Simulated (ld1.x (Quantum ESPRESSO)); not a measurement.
**Configuration tests for plutonium (TM)**

| Item | Value |
| --- | --- |
| Element | Pu (Z = 94) |
| Generator | ld1.x (Quantum ESPRESSO) 7.5 |
| Type | norm-conserving Troullier–Martins (Kleinman–Bylander form) |
| Functional | PBE |
| Relativity | scalar-relativistic |
| Frozen core | [Xe] 4f14 |
| Valence charge | 26 |
| Reference configuration | 5d10 5f6 6s2 6p6 6d0 7s1.75 7p0 (charge +0.25) |
| Partial waves | 6p (bound): rc 2.35 bohr; 5d (bound): rc 0.95 bohr; 5f (bound): rc 1.25 bohr; 6s (bound): rc 1.75 bohr |
| Local potential | the s channel |
| Core correction | Bessel-smoothed model core inside 0.45 bohr |

Occupied shells without a wave of their own: 7s. They enter only through the test configuration that unscreens the potential, and ld1.x also counts them in the model core charge.

Energies are relative to the spin-unpolarised reference configuration 5d10 5f6 6s2 6p6 6d0 7s1.75 7p0; without spin polarisation the order of configurations can differ from experiment. Not all tests gave a result: 1 of 7 tests not solved or not reliable.

ld1.x takes every shell without a wave as core, so the model core holds the 7s electrons as well and exchange and correlation see them twice. This cancels in the reference configuration, but the file is broken for other ones, and its errors say nothing about a proper core correction.

```
       valence configuration  charge  ΔE all-electron (eV)  error AE − PS (meV)
5d10 5f6 6s2 6p6 6d0 7s1 7p0      +1                 5.216                 -228
5d10 5f6 6s2 6p6 6d0 7s0 7p0      +2                16.936                 -833
 5d9 5f6 6s2 6p6 6d0 7s2 7p0      +1               111.532                 -103
5d10 5f6 6s2 6p5 6d0 7s2 7p0      +1                25.768                  +10
5d10 5f4 6s2 6p6 6d0 7s0 7p0      +4                74.251                -1443
5d10 5f7 6s2 6p6 6d0 7s0 7p0      +1                 7.301                 -469
```

These tests converged, but a pseudo level misses the all-electron one widely, so the file describes the atom poorly there or has found another state: 5d10 5f7 6s2 6p6 6d0 7s0 7p0: empty 7s by 5.5 eV.

The calculation behind this took 2.6 s on one thread (processor not recorded).
